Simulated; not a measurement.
Consider the ligand exchange at the In–O bond: `CC[O][In]([CH3])[Cl]` + NH₃ → `[CH3][In]([NH2])[Cl]` + `CCO`.

Isolated molecules relaxed with PBE0-D4/def2-TZVP; ΔE leaves out vibrations. CCSD(T)/CBS is the MP2 limit (def2-TZVPP, def2-QZVPP) plus CCSD(T) − MP2 in def2-TZVPP, frozen cores. This one scheme is used for every species. Functionals use def2-TZVPP. B3LYP here is the variant with VWN-RPA as its local correlation; programs differ in this. def2 core potentials past Kr. For In outer-core shells are correlated without core-valence functions, which leaves a few kJ/mol of doubt a bond. One conformer a species, not always the lowest.

Question: Is it downhill or uphill in electronic energy at CCSD(T)/CBS, and by how much? (Best estimate.)

Answer: The calculation gave: Uphill: ΔE = +24.5 kJ/mol.

Question: What do these levels give: r2SCAN-D4, PBE0-D4, B3LYP-D4, ωB97X-V, PBE0, HF/def2-TZVPP, MP2/def2-TZVPP, CCSD/def2-TZVPP, CCSD(T)/def2-TZVPP, HF/def2-QZVPP, HF/CBS(def2), CCSD/CBS(def2)? (Estimate.)

Answer: the program gave: r2SCAN-D4 25.7, PBE0-D4 20.3, B3LYP-D4 26.1, ωB97X-V 21.9, PBE0 16.0, HF/def2-TZVPP 14.1, MP2/def2-TZVPP 23.3, CCSD/def2-TZVPP 20.5, CCSD(T)/def2-TZVPP 23.4, HF/def2-QZVPP 14.7, HF/CBS(def2) 14.8, CCSD/CBS(def2) 21.6 kJ/mol.

Largest T1 diagnostic among the species: 0.014.

From PBE to PBE0 (25 % exact exchange), in def2-TZVPP and without D4, ΔE moves by −4.5 kJ/mol. In def2-TZVPP, CCSD(T) changes the Hartree–Fock value by +9.3 kJ/mol (the triples alone add +2.9 kJ/mol) and MP2 changes it by +9.2 kJ/mol. The D4 term adds +7.2 kJ/mol with B3LYP and +4.3 kJ/mol with PBE0; it sums over pairs of atoms, weighted by their polarisabilities, and B3LYP, whose exchange is more repulsive, gets the larger term.

Wall-clock times of runs on species here (4 to 14 atoms): PBE0-D4/def2-TZVPP single point (4 runs), 0.46 to 2.7 s each on 2 to 4 threads, plus one NVIDIA H100 GPU for one of the runs; PBE0-D4/def2-TZVP vibrational analysis (3 runs), 7.5 s to 2 min each on 2 to 4 threads. The processor was AMD EPYC 7R13 (where recorded). Some hosts and some GPUs were shared, so the times are rough. The program was a development build.
